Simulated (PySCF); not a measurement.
[Ti(NCH)2]2+ holds Ti(II), d2, at total charge +2. The structure is a model geometry with rigid ligands and bond lengths from ionic radii, not a minimum; coordination linear, point group D∞h, metal–donor distances 2.04 Å.

Method (PySCF 2.14, density fitting): CASSCF(2,5) with orbitals averaged over all microstates of the shell, strongly contracted NEVPT2 on the averaged canonical orbitals; basis x2c-TZVPall on the metal, x2c-SVPall elsewhere; spin-free X2C; gas phase; spin-orbit coupling by state interaction with the mean-field operator over all roots.

CASSCF energies above the lowest CASSCF root:

```csv
state,CASSCF / cm⁻¹
3Φg,0
3Σg-,1316
3Πg,2596
3Δg,5330
1Σg+,10168
1Πg,10275
3Σg-,11334
1Γg,13202
1Δg,15445
1Φg,16040
3Πg,16790
1Δg,19172
1Πg,21650
1Σg+,23777
1Σg+,41735
```

Question: How does dynamic correlation (SC-NEVPT2) move these states?

Answer: 
```
state  NEVPT2 / cm⁻¹  shift / cm⁻¹
  3Φg              0             0
 3Σg-           1028          -288
  3Πg           1919          -677
  3Δg           3748         -1581
 1Σg+           8278         -1890
  1Πg           8255         -2020
 3Σg-           9104         -2230
  1Γg          11871         -1331
  1Δg          12109         -3335
  1Φg          13944         -2096
  3Πg          12993         -3797
  1Δg          15810         -3363
  1Πg          17821         -3829
 1Σg+          19052         -4725
 1Σg+          33097         -8638
```

The geometry is a model, and the complex may not exist in this form. An active orbital has only 0.71 squared overlap with the free ion's shell, so the metal shell alone is a small active space here.

The PySCF run behind this (7 atoms in its input) took 7.9 s (wall time) on one thread of Arm Neoverse N1, with a peak memory of 0.29 GiB. The host was shared with other jobs, which can slow a run.
